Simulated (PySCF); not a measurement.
Magnetisability: `CO[C@@H]1C[C@H](C)[C@@H]1C`, C$_{7}$H$_{14}$O

Geometry (Å), atoms numbered from 1 in this order:
```xyz
22

C     2.9970    0.1600    0.3894
O     1.7914   -0.5488    0.5015
C     0.8298   -0.1559   -0.4405
C     0.1005    1.1838   -0.2076
C    -1.2361    0.4731   -0.4825
C    -2.4002    0.8029    0.4329
C    -0.5226   -0.8952   -0.3340
C    -0.7199   -1.6158    0.9875
H     3.4419    0.0287   -0.6057
H     2.8553    1.2322    0.5690
H     3.6682   -0.2470    1.1431
H     1.2555   -0.2145   -1.4544
H     0.3651    2.0085   -0.8668
H     0.1875    1.5029    0.8294
H    -1.5447    0.6234   -1.5202
H    -2.1204    0.6995    1.4773
H    -3.2406    0.1423    0.2309
H    -2.7219    1.8290    0.2636
H    -0.7141   -1.5906   -1.1541
H    -0.4777   -0.9657    1.8219
H    -0.0569   -2.4756    1.0325
H    -1.7476   -1.9578    1.0838
```

Method used: GIAO HF/pcSseg-1 magnetisability, rotational g tensor and spin-rotation constants, non-relativistic, gas phase in PySCF. Geometry: GFN2-xTB.

(1) How diamagnetic is it, and how anisotropic?

(2) Split it along the inertial axes a, b, c into diamagnetic and paramagnetic parts about the centre of mass, with the quadrupole moment.

(3) And the rotational g tensor?

## Answers

(1) Isotropic -1455 × 10⁻³⁰ J/T², or -87.6 × 10⁻⁶ cm³/mol; principal values -1553, -1467, -1344 × 10⁻³⁰ J/T², anisotropy 182 × 10⁻³⁰ J/T² (root of half the summed squared differences of the principal values). The susceptibility is in cgs units.

(2) 
| axis | χ (10⁻⁶ cm³/mol) | diamagnetic (10⁻⁶ cm³/mol) | paramagnetic (10⁻⁶ cm³/mol) | summed x² of all electrons (Å²) | quadrupole Θ (D Å) |
| --- | --- | --- | --- | --- | --- |
| a | -93.0 | -477.5 | 384.4 | 206.1 | +2.70 |
| b | -87.9 | -1024.5 | 936.6 | 77.2 | -2.46 |
| c | -81.9 | -1201.9 | 1120.0 | 35.4 | -0.24 |

Anisotropies 2χaa − χbb − χcc = -16.3 and 2χbb − χaa − χcc = -0.8 × 10⁻⁶ cm³/mol. Θ is traceless in Buckingham's convention.

(3) 
```csv
axis,rotational constant (GHz),g,nuclear part,electronic part
a,3.6387,+0.0006,0.6578,-0.6572
b,1.3949,-0.0011,0.6126,-0.6137
c,1.1671,-0.0050,0.6092,-0.6141
```
Asymmetric top; isotopes 12C, 1H, 16O; no vibrational averaging.

Cost: a run of the PySCF calculation behind this (22 atoms in its input) took 31 s of wall time on one thread of Arm Neoverse V1, with a peak memory of 0.99 GiB. The host was shared, so the time is rough.
